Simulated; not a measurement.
Values are calculated unless marked as measured or tabulated.
Kinetic energies: the exact non-interacting value of the Kohn-Sham orbitals and orbital-free approximations, as 100 (|E| - |E exact|)/|E exact|, negative where the magnitude is too small. Species: Be [He] 2s2; S+ [Ne] 3s2 3p3; Tm54+ [Ne] 3s2 3p3; Sb3+ [Kr] 4d10 5s2; Fr+ [Rn]. Level of theory: non-relativistic Kohn-Sham, PBE, spin-polarised, spherical densities, point nucleus (a radial shooting solver on a logarithmic mesh with Libxc functionals). Every spin shell is full or empty, so the densities are truly spherical. Functionals are evaluated on that one density, not self-consistently.

exact (hartree): Be 14.5583; S+ 397.089; Tm54+ 9917.12; Sb3+ 6311.25; Fr+ 22474.7
Thomas-Fermi: Be -10.21; S+ -7.26; Tm54+ -6.62; Sb3+ -5.26; Fr+ -4.48
TF + vW: Be +83.33; S+ +53.57; Tm54+ +43.44; Sb3+ +36.05; Fr+ +29.93
TF + vW/5: Be +8.49; S+ +4.91; Tm54+ +3.39; Sb3+ +3.00; Fr+ +2.41
Perdew 92: Be +0.20; S+ -0.49; Tm54+ -1.05; Sb3+ -0.66; Fr+ -0.65
Thakkar: Be +0.38; S+ -0.02; Tm54+ -0.78; Sb3+ -0.57; Fr+ -0.79
Pearson: Be -4.16; S+ -1.53; Tm54+ -1.64; Sb3+ -0.91; Fr+ -0.80
LKT: Be +54.36; S+ +30.70; Tm54+ +23.77; Sb3+ +19.06; Fr+ +15.43
PG1: Be +46.94; S+ +24.87; Tm54+ +18.93; Sb3+ +14.97; Fr+ +12.02
DePristo-Kress: Be -1.34; S+ +0.09; Tm54+ -0.43; Sb3+ -0.09; Fr+ -0.18

Run times: 5 timed runs behind this needed 0.21 to 0.67 s of wall time each (median 0.3 s), on one thread (processor not recorded).
